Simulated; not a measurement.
C6H3O5STc⁻, that is Tc(SMe)(CO)5 with one electron more. Total charge -1; doublet. Geometry r2SCAN-D4/def2-SVP, that of the neutral singlet; atoms count from 1.

Cartesian coordinates in Å:
```
Tc 0.421 -0.399 -0.689
S -1.532 -0.468 0.919
C -1.371 0.991 2.000
H -0.455 0.968 2.611
H -2.234 0.963 2.682
H -1.411 1.941 1.443
C 1.884 -0.384 -1.962
O 2.757 -0.363 -2.714
C -0.916 -1.042 -2.027
O -1.708 -1.407 -2.766
C 1.559 0.233 0.813
O 2.189 0.586 1.702
C 0.710 -2.277 -0.081
O 0.831 -3.345 0.308
C -0.166 1.469 -1.042
O -0.559 2.533 -1.198
```

In the def2 sets Tc takes a core potential; there is no spin–orbit coupling. The highest occupied level of the charge -1 doublet lies above zero (up to 0.90 eV). By energy differences its removal costs 0.65 eV (vertical, to the charge 0 singlet, at PBE0-D4/def2-TZVP); self-interaction error and the lack of diffuse functions both raise the level.

Q: Estimate the Mulliken populations from the PBE0/def2-TZVP orbitals of the program.

A: 
| atom | charge (e) | spin (α − β) | d electrons |
| --- | --- | --- | --- |
| Tc1 | 0.13 | -0.01 | 5.64 |
| S2 | -0.35 | 0.17 | – |
| C3 | -0.39 | 0.02 | – |
| H4 | 0.12 | 0.00 | – |
| H5 | 0.11 | 0.00 | – |
| H6 | 0.12 | 0.00 | – |
| C7 | 0.06 | -0.04 | – |
| O8 | -0.17 | 0.00 | – |
| C9 | 0.00 | 0.17 | – |
| O10 | -0.15 | 0.06 | – |
| C11 | -0.04 | 0.18 | – |
| O12 | -0.16 | 0.06 | – |
| C13 | 0.02 | 0.15 | – |
| O14 | -0.15 | 0.05 | – |
| C15 | -0.01 | 0.15 | – |
| O16 | -0.15 | 0.05 | – |
Mulliken values and Mayer orders depend strongly on the basis.

Q: Where does the spin sit?

A: Summed by element: Tc -0.01, S 0.17, C 0.62, H 0.00, O 0.22, of 1 unpaired in all. Largest on single atoms: C11 0.18, C9 0.17, S2 0.17.

Q: And the Mayer bond orders between bonded heavy atoms (over 0.3)?

A: Tc1–S2 0.84 (2.53 Å); Tc1–C7 1.15 (1.94 Å); Tc1–C9 0.99 (2.00 Å); Tc1–C11 1.01 (1.99 Å); Tc1–C13 0.98 (2.00 Å); Tc1–C15 0.99 (1.99 Å); S2–C3 1.05 (1.82 Å); C7–O8 2.17 (1.15 Å); C9–O10 2.18 (1.14 Å); C11–O12 2.16 (1.15 Å); C13–O14 2.19 (1.14 Å); C15–O16 2.17 (1.14 Å).
